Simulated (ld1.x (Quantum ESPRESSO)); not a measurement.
# Building the ultrasoft potential for samarium (PW91, scalar-relativistic).

* Element: Sm
* Generator: ld1.x (Quantum ESPRESSO) 7.5
* Type: ultrasoft
* Functional: PW91
* Relativity: scalar-relativistic
* Frozen core: [Kr] 4d10
* Valence charge: 16
* Reference configuration: 4f6 5s2 5p6 5d0 6s2 6p0
* Partial waves: 5s (bound): rcut 2.30, rcutus 2.65 bohr; 6s (bound): rcut 2.30, rcutus 2.65 bohr; 5p (bound): rcut 2.55, rcutus 2.95 bohr; 6p (bound, empty): rcut 2.55, rcutus 2.95 bohr; 5d (bound, empty): rcut 3.35, rcutus 3.75 bohr; 5d channel at 0.45 Ry: rcut 3.35, rcutus 3.75 bohr; 4f (bound): rcut 1.20, rcutus 1.65 bohr; 4f channel at 0.6 Ry: rcut 1.20, rcutus 1.65 bohr
* Local potential: all-electron potential smoothed inside 1.90 bohr (lloc = -2)
* Core correction: a·sin(br)/r model core inside 2.00 bohr
* Augmentation charge: PSQ, inside the norm-conserving radii

All-electron outer shells of the reference configuration (PW91, scalar-relativistic, ld1.x):

```csv
shell,level (eV),outermost node (bohr),outermost maximum (bohr)
4p,-247.48,0.30,0.56
4d,-128.84,0.28,0.59
5s,-43.32,0.69,1.27
5p,-23.27,0.73,1.43
6s,-3.62,1.70,3.66
4f,-2.53,–,0.61
5d,-1.72,0.84,2.17
6p,-1.24,2.06,4.94
```

Problem. Does the generator finish with these settings?

Solution. Yes, a potential is produced and its reference levels are reproduced.

Problem. Is the overlap operator S = 1 + Σ q|β⟩⟨β| positive definite (Bessel basis up to 400 Ry)?

Solution. No: its lowest eigenvalue is -2.027, in the d channel, so the generalised eigenproblem breaks down once the basis is large enough.

Test run stopped at test 1 of 7 (negative rho).

The ghost test of this file was not conclusive. Its overlap operator is not positive definite in a basis up to 400 Ry (lowest eigenvalue p -0.19, d -2.03), so the file is unfit for use: the generalised eigenproblem breaks down once the basis is large enough, and its test numbers describe a broken file.

The run behind this took 2.2 s of wall time on one thread (processor not recorded).
